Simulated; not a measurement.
## Nudged elastic band run: FGe$_{2}$H$_{7}$S

Input file:

```yaml
crystal:
  periodic: [false, false, false]
  atoms:
    - { symbol: Ge, position_ang: [-0.284987, 0.378498, -0.319844] }
    - { symbol: F, position_ang: [0.597641, -0.024737, 1.134752] }
    - { symbol: H, position_ang: [0.744094, 1.041409, -1.239721] }
    - { symbol: H, position_ang: [-1.340182, 1.395153, 0.12504] }
    - { symbol: Ge, position_ang: [-1.23581, -1.700511, -1.2162] }
    - { symbol: H, position_ang: [-2.053749, -2.405207, -0.13229] }
    - { symbol: H, position_ang: [-2.165697, -1.308842, -2.375477] }
    - { symbol: H, position_ang: [-0.129937, -2.61452, -1.742929] }
    - { symbol: S, position_ang: [1.260872, -3.450631, 1.741674] }
    - { symbol: H, position_ang: [0.302774, -3.614853, 2.657118] }
    - { symbol: H, position_ang: [1.270581, -2.119457, 1.843777] }
basis:
  gaussian: { orbitals: def2-SVP }
hamiltonian:
  xc: hf
neb:
  order_check: false
  images: 7
  f_tol: 0.5
  max_iterations: 60
  final_atoms:
    - { symbol: Ge, position_ang: [0.52032699, -0.40947725, -0.31581788] }
    - { symbol: F, position_ang: [-1.4422827, -1.14486148, 2.49013339] }
    - { symbol: H, position_ang: [1.54538562, -0.07878804, -1.40733795] }
    - { symbol: H, position_ang: [0.04458899, 0.88644716, 0.33986361] }
    - { symbol: Ge, position_ang: [-1.31076604, -1.8065177, -1.18022958] }
    - { symbol: H, position_ang: [-1.94316933, -2.61307105, -0.04724925] }
    - { symbol: H, position_ang: [-2.36154921, -0.91180555, -1.8476706] }
    - { symbol: H, position_ang: [-0.73370988, -2.76693463, -2.23069689] }
    - { symbol: S, position_ang: [1.60215572, -1.48633325, 1.3704473] }
    - { symbol: H, position_ang: [1.61226156, -2.70427852, 0.82114161] }
    - { symbol: H, position_ang: [-0.56764172, -1.38807769, 2.48331625] }
  initial_path:
    images:
      - { positions_ang: [[-0.284987, 0.378498, -0.319844], [0.597641, -0.024737, 1.134752], [0.744094, 1.041409, -1.239721], [-1.340182, 1.395153, 0.12504], [-1.23581, -1.700511, -1.2162], [-2.053749, -2.405207, -0.13229], [-2.165697, -1.308842, -2.375477], [-0.129937, -2.61452, -1.742929], [1.260872, -3.450631, 1.741674], [0.302774, -3.614853, 2.657118], [1.270581, -2.119457, 1.843777]] }
      - { positions_ang: [[-0.22016318, 0.28517055, -0.23953607], [0.47049443, -0.02326897, 1.35806384], [0.9091136, 0.79048112, -1.0788528], [-1.206524, 1.36202163, -0.02036895], [-1.21818013, -1.76630767, -1.10164813], [-1.98590289, -2.48009878, 0.01464058], [-2.19713516, -1.37207712, -2.21766273], [-0.13735475, -2.68559586, -1.67635142], [1.1970654, -3.14116959, 1.48678392], [0.25853254, -3.52571068, 2.09710092], [1.09565415, -1.86714263, 1.85373083]] }
      - { positions_ang: [[-0.15533936, 0.1918431, -0.15922813], [0.34334787, -0.02180094, 1.58137568], [1.07413321, 0.53955324, -0.91798459], [-1.07286601, 1.32889026, -0.16577789], [-1.20055026, -1.83210434, -0.98709626], [-1.91805679, -2.55499057, 0.16157116], [-2.22857332, -1.43531225, -2.05984846], [-0.14477251, -2.75667171, -1.60977385], [1.1332588, -2.83170818, 1.23189384], [0.21429107, -3.43656836, 1.53708385], [0.9207273, -1.61482825, 1.86368467]] }
      - { positions_ang: [[-0.09051554, 0.09851565, -0.0789202], [0.2162013, -0.02033292, 1.80468752], [1.23915281, 0.28862536, -0.75711639], [-0.93920801, 1.29575888, -0.31118684], [-1.18292039, -1.897901, -0.87254439], [-1.85021068, -2.62988235, 0.30850174], [-2.26001148, -1.49854737, -1.9020342], [-0.15219026, -2.82774757, -1.54319627], [1.0694522, -2.52224676, 0.97700376], [0.17004961, -3.34742604, 0.97706677], [0.74580045, -1.36251388, 1.8736385]] }
      - { positions_ang: [[-0.02569172, 0.0051882, 0.00138773], [0.08905473, -0.01886489, 2.02799936], [1.40417242, 0.03769748, -0.59624818], [-0.80555001, 1.26262751, -0.45659579], [-1.16529052, -1.96369767, -0.75799252], [-1.78236457, -2.70477413, 0.45543232], [-2.29144963, -1.56178249, -1.74421993], [-0.15960802, -2.89882343, -1.4766187], [1.0056456, -2.21278535, 0.72211368], [0.12580814, -3.25828372, 0.41704969], [0.57087359, -1.1101995, 1.88359233]] }
      - { positions_ang: [[0.11081295, -0.09847816, -0.07791367], [-0.29377962, -0.30036403, 2.14353287], [1.43947572, 0.0085761, -0.79902062], [-0.59301526, 1.16858242, -0.25748094], [-1.2016594, -1.92440268, -0.86355179], [-1.82256576, -2.68184836, 0.32976192], [-2.30897453, -1.39928826, -1.7700826], [-0.30313348, -2.86585123, -1.66513824], [1.15477313, -2.03117233, 0.88419709], [0.4974215, -3.11978242, 0.51807267], [0.28624477, -1.17966905, 2.03352331]] }
      - { positions_ang: [[0.24731763, -0.20214453, -0.15721508], [-0.67661398, -0.58186318, 2.25906638], [1.47477902, -0.02054528, -1.00179307], [-0.38048051, 1.07453734, -0.05836609], [-1.23802828, -1.88510769, -0.96911105], [-1.86276695, -2.65892259, 0.20409153], [-2.32649942, -1.23679402, -1.79594526], [-0.44665895, -2.83287903, -1.85365779], [1.30390066, -1.8495593, 1.04628049], [0.86903485, -2.98128112, 0.61909565], [0.00161594, -1.2491386, 2.18345429]] }
      - { positions_ang: [[0.38382231, -0.30581089, -0.23651648], [-1.05944834, -0.86336233, 2.37459988], [1.51008232, -0.04966666, -1.20456551], [-0.16794576, 0.98049225, 0.14074876], [-1.27439716, -1.84581269, -1.07467032], [-1.90296814, -2.63599682, 0.07842114], [-2.34402432, -1.07429979, -1.82180793], [-0.59018441, -2.79990683, -2.04217734], [1.45302819, -1.66794627, 1.2083639], [1.24064821, -2.84277982, 0.72011863], [-0.28301289, -1.31860814, 2.33338527]] }
      - { positions_ang: [[0.52032699, -0.40947725, -0.31581788], [-1.4422827, -1.14486148, 2.49013339], [1.54538562, -0.07878804, -1.40733795], [0.04458899, 0.88644716, 0.33986361], [-1.31076604, -1.8065177, -1.18022958], [-1.94316933, -2.61307105, -0.04724925], [-2.36154921, -0.91180555, -1.8476706], [-0.73370988, -2.76693463, -2.23069689], [1.60215572, -1.48633325, 1.3704473], [1.61226156, -2.70427852, 0.82114161], [-0.56764172, -1.38807769, 2.48331625]] }
```

Run as:

```bash
$ dft run input.yaml --threads 4 --pin off --max-ram 5120MiB --backend cpu --events-out ev --progress --plain --runs-dir out
```

Output, in part (warnings, iteration lines, the closing report on the highest movable image, with atoms numbered from 0):

```
NEB end point (image 0): max|allowed force component| = 2.193e-2 eV/Å (the criterion of neb.relax_end_points is 1.000e-1)
NEB end point (image 8): max|allowed force component| = 2.057e-2 eV/Å (the criterion of neb.relax_end_points is 1.000e-1)
NEB iter   1: max|band force component| = 8.373e0 eV/Å  barrier→ = 4.6577 eV  barrier← = 4.4895 eV  Δτ_max = 0.2000 Å  (301 SCF iters)
NEB iter   2: max|band force component| = 2.934e0 eV/Å  barrier→ = 3.0317 eV  barrier← = 2.8635 eV  Δτ_max = 0.2000 Å  (225 SCF iters)
NEB iter   3: max|band force component| = 1.539e0 eV/Å  barrier→ = 2.2272 eV  barrier← = 2.0590 eV  Δτ_max = 0.1997 Å  (227 SCF iters)
NEB iter   4: max|band force component| = 1.086e0 eV/Å  barrier→ = 1.9740 eV  barrier← = 1.8058 eV  Δτ_max = 0.2000 Å  (227 SCF iters)
NEB iter   5: max|band force component| = 9.063e-1 eV/Å  barrier→ = 1.9004 eV  barrier← = 1.7322 eV  Δτ_max = 0.2000 Å  (224 SCF iters)
NEB iter   6: max|band force component| = 8.740e-1 eV/Å  barrier→ = 1.9962 eV  barrier← = 1.8280 eV  Δτ_max = 0.2000 Å  (223 SCF iters)
NEB iter   7: max|band force component| = 6.182e-1 eV/Å  barrier→ = 1.9467 eV  barrier← = 1.7785 eV  Δτ_max = 0.2000 Å  (217 SCF iters)
NEB iter   8: max|band force component| = 7.481e-1 eV/Å  barrier→ = 1.8644 eV  barrier← = 1.6962 eV  Δτ_max = 0.1003 Å  (227 SCF iters)
NEB iter   9: max|band force component| = 5.635e-1 eV/Å  barrier→ = 1.7005 eV  barrier← = 1.5323 eV  Δτ_max = 0.0983 Å  (224 SCF iters)
NEB iter  10: max|band force component| = 7.433e-1 eV/Å  barrier→ = 1.4722 eV  barrier← = 1.3040 eV  Δτ_max = 0.0501 Å  (218 SCF iters)
NEB iter  11: max|band force component| = 5.075e-1 eV/Å  barrier→ = 1.3962 eV  barrier← = 1.2280 eV  Δτ_max = 0.0501 Å  (211 SCF iters)
NEB iter  12: max|band force component| = 1.207e0 eV/Å  barrier→ = 1.3328 eV  barrier← = 1.1646 eV  CI = image 4  Δτ_max = 0.0983 Å  (217 SCF iters)
NEB iter  13: max|band force component| = 1.251e0 eV/Å  barrier→ = 1.2735 eV  barrier← = 1.1053 eV  CI = image 4  Δτ_max = 0.2000 Å  (218 SCF iters)
NEB iter  14: max|band force component| = 8.969e-1 eV/Å  barrier→ = 1.3266 eV  barrier← = 1.1584 eV  CI = image 5  Δτ_max = 0.2000 Å  (222 SCF iters)
NEB iter  15: max|band force component| = 1.226e0 eV/Å  barrier→ = 1.6650 eV  barrier← = 1.4968 eV  CI = image 5  Δτ_max = 0.2000 Å  (214 SCF iters)
NEB iter  16: max|band force component| = 1.168e0 eV/Å  barrier→ = 2.0551 eV  barrier← = 1.8869 eV  CI = image 5  Δτ_max = 0.2000 Å  (231 SCF iters)
NEB iter  17: max|band force component| = 9.619e-1 eV/Å  barrier→ = 2.1753 eV  barrier← = 2.0071 eV  CI = image 5  Δτ_max = 0.2000 Å  (230 SCF iters)
NEB iter  18: max|band force component| = 1.139e0 eV/Å  barrier→ = 2.1184 eV  barrier← = 1.9503 eV  CI = image 5  Δτ_max = 0.1000 Å  (235 SCF iters)
NEB iter  19: max|band force component| = 5.625e-1 eV/Å  barrier→ = 2.0985 eV  barrier← = 1.9303 eV  CI = image 5  Δτ_max = 0.0964 Å  (217 SCF iters)
NEB iter  20: max|band force component| = 6.722e-1 eV/Å  barrier→ = 2.0809 eV  barrier← = 1.9127 eV  CI = image 5  Δτ_max = 0.0483 Å  (219 SCF iters)
NEB iter  21: max|band force component| = 5.190e-1 eV/Å  barrier→ = 2.0623 eV  barrier← = 1.8941 eV  CI = image 5  Δτ_max = 0.0592 Å  (215 SCF iters)
NEB iter  22: max|band force component| = 3.542e-1 eV/Å  barrier→ = 2.0497 eV  barrier← = 1.8815 eV  CI = image 5  Δτ_max = 0.0000 Å  (443 SCF iters)
Total energy: -126560.15836529 eV, -4651.0000343678 hartree
Atom 0 at    -0.006311    -0.230742    -0.115496 Å, force    -0.068337     0.039431     0.126802 eV/Å
Atom 1 at     0.041635    -0.122140     1.969032 Å, force     0.272676    -0.354450    -0.162362 eV/Å
Atom 2 at     1.335399     0.190016    -0.697187 Å, force    -0.005836     0.009579     0.016086 eV/Å
Atom 3 at    -0.853806     1.039537     0.072045 Å, force    -0.013560     0.012046    -0.028882 eV/Å
Atom 4 at    -1.366692    -1.991201    -1.154338 Å, force     0.035072     0.033439     0.000242 eV/Å
Atom 5 at    -2.106384    -2.737437    -0.041736 Å, force     0.006966    -0.002212     0.004633 eV/Å
Atom 6 at    -2.385174    -1.312624    -2.081149 Å, force    -0.014372    -0.009965    -0.009575 eV/Å
Atom 7 at    -0.474091    -2.942997    -1.949074 Å, force     0.008228     0.010845     0.019201 eV/Å
Atom 8 at     1.514362    -2.207305     1.133459 Å, force     0.035369    -0.009500     0.013009 eV/Å
Atom 9 at     0.589249    -3.152530     1.318907 Å, force    -0.044296    -0.035025     0.019952 eV/Å
Atom 10 at     0.677414    -0.956274     2.021437 Å, force    -0.211909     0.305812     0.000894 eV/Å
Dipole moment:    -0.474126     0.129135    -0.422394 e Å
```

The run converged. The threshold of 0.5 eV/Å is loose, so the images may lie well off the minimum-energy path. Neighbouring images differ by up to 1.6 eV, so the band resolves the path poorly. The order of the point at the top wasn't checked. The orbitals stay closed-shell, which can raise the energy where a bond breaks towards radicals; this wasn't checked here.

Final band (atoms are numbered from 1 in the order of the input):

```csv
image,path coordinate (Å),energy (eV),Ge1–F2 (Å),S9–H11 (Å),Ge1–S9 (Å)
0,0.00,0.00,1.75,1.34,4.62
1,0.82,0.01,1.75,1.33,4.44
2,1.63,0.01,1.75,1.33,4.16
3,2.45,0.04,1.75,1.33,3.79
4,3.27,0.43,1.78,1.35,3.24
5,4.08,2.05,2.09,1.75,2.79
6,5.46,0.49,3.08,2.17,2.32
7,6.84,0.20,3.61,2.39,2.27
8,8.22,0.17,3.50,2.44,2.27
```

The run took 2.6 min on 4 threads of Intel(R) Xeon(R) 6975P-C (Granite Rapids), on a shared host, peak memory 0.42 GiB.
